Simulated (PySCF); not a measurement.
Work out the structure from these simulated measurements.

Elements present: C, F, H, O and Si. Monoisotopic mass: 122.0019 u.

| Quantity | Value |
| --- | --- |
| Triplet | lowest triplet excitation (Tamm–Dancoff): 7.27 eV [TDA CAM-B3LYP/def2-SVPD] |
| UV, first state | lowest singlet excitation: 7.63 eV (163 nm, f = 0.009) [TDDFT CAM-B3LYP/def2-SVPD] |
| Polarisability | 71.9 au [CAM-B3LYP/def2-SVPD] |
| Valence photoelectron | vertical ionisation energy: 10.75 eV [ΔSCF CAM-B3LYP/def2-SVPD] |
| Rotational structure | rotational constants A, B, C: 3.874, 1.926, 1.562 GHz [PBE0-D3(BJ)/def2-SVP] |
| NMR, other nuclei | isotropic shieldings of nuclei other than C and H, by class: 255 (1 O), 325 (1 F), 347 (1 Si), 351 (1 Si) ppm [GIAO PBE0/pcSseg-1] |
| UV, strongest line | among the 10 lowest singlet transitions: S10 at 9.02 eV (137 nm, f = 0.069) [TDDFT CAM-B3LYP/def2-SVPD] |
| XPS | Si2p3/2 107.4, Si2p3/2 108.1, C1s 290.6, C1s 290.6, O1s 537.9, F1s 692.2, Si1s 1847.3, Si1s 1848.2 eV [ΔSCF SCAN, pcX-2 on the ionised atom, pcseg-1 elsewhere, spin-free X2C, 2p3/2 from a spin–orbit splitting computed afterwards within the 2p shell] |
| 1H NMR | chemical shifts (computed TMS as zero) by class: 5.15 (1 H), 5.08 (1 H), 4.91 (1 H), 1.16 (1 H), 1.06 (1 H), 0.94 (1 H), 0.36 (1 H) ppm [GIAO PBE0/pcSseg-1] |
| 13C NMR | chemical shifts (computed TMS as zero) by class: 9.8 (1 C), 5.9 (1 C) ppm [GIAO PBE0/pcSseg-1] |

Gas-phase values; electronic properties from PySCF, density fitting. Levels stand in brackets. Geometry: PBE0-D3(BJ)/def2-SVP, one conformer, isolated molecule. Each NMR value is the plain mean over a class of atoms that symmetry, rotation or inversion makes alike.

Q: Which formula fits the mass and the elements?

A: C2H7FOSi2 (calculated 122.0019). No other formula that holds each of these elements comes within 0.0003 u with a fitting electron parity and a possible valence count.

Q: Give a SMILES that accounts for the data.

A: Numbering: `[F:1][Si@H:2]1[CH2:3][CH2:4][SiH2:5][O:6]1`. Its formula, C2H7FOSi2, gives 1 degree of unsaturation: 1 ring and 0 π bonds in the structure found. 2 carbons fall into 2 classes; from least to most shielded: ring sp3 carbon bound to silicon [C3] (9.8 ppm), ring sp3 carbon bound to silicon [C4] (5.9 ppm). Hydrogen classes from least to most shielded: 1 H on an oxygen-bound silicon, Si5 (5.15 ppm), 1 H on a fluorine-bound silicon, Si2 (5.08 ppm), 1 H on an oxygen-bound silicon, Si5 (4.91 ppm), 1 H on an sp3 carbon bound to silicon, C3 (1.16 ppm), 1 H on an sp3 carbon bound to silicon, C4 (1.06 ppm), 1 H on an sp3 carbon bound to silicon, C4 (0.94 ppm), 1 H on an sp3 carbon bound to silicon, C3 (0.36 ppm). The other shieldings belong to: 255 ppm, siloxane oxygen [O6]; 325 ppm, silicon-bound fluorine [F1]; 347 ppm, fluorine-bound silicon [Si2]; 351 ppm, oxygen-bound silicon [Si5]. The core levels belong to: Si2p3/2 107.4 eV, oxygen-bound silicon [Si5]; Si2p3/2 108.1 eV, fluorine-bound silicon [Si2]; C1s 290.6 eV, sp3 carbon bound to silicon [C4]; C1s 290.6 eV, sp3 carbon bound to silicon [C3]; O1s 537.9 eV, siloxane oxygen [O6]; F1s 692.2 eV, silicon-bound fluorine [F1]; Si1s 1847.3 eV, oxygen-bound silicon [Si5]; Si1s 1848.2 eV, fluorine-bound silicon [Si2]. The first electron is taken from the HOMO, whose largest Löwdin shares are 0.25 on an sp3 carbon bound to silicon, 0.19 on an sp3 carbon bound to silicon, 0.15 on the oxygen-bound silicon and 0.11 on the fluorine-bound silicon. The optimised geometry has point group C1 and is an asymmetric top. Structure: `F[Si@H]1CC[SiH2]O1`. Computed isomers that give other values at the same levels: `O[Si@H]1C[Si@H](F)C1` (rotational constant A: 5.468 GHz; this holds for the one conformer computed); `O[Si@H]1C[Si@@H](F)C1` (rotational constant A: 3.551 GHz; this holds for the one conformer computed); `F/C=C/[SiH2]O[SiH3]` (rotational constant A: 4.079 GHz; this holds for the one conformer computed). The assignments are read from this structure; whether some other isomer fits the data as well wasn't checked. The mirror image fits equally.

Timing: 7 timed runs behind this (inputs of 13 atoms) took 16 s to 2.5 min of wall time each (median 44 s), on one thread of Arm Neoverse V1 or Arm Neoverse V2. Among them: PBE0/pcSseg-1 NMR shielding, 16 s; PBE0-D3(BJ)/def2-SVP geometry optimisation (4 runs), 37 s to 1.9 min each; TDDFT CAM-B3LYP/def2-SVPD, 2.5 min. This isn't a like-for-like benchmark. The hosts were shared with other jobs.
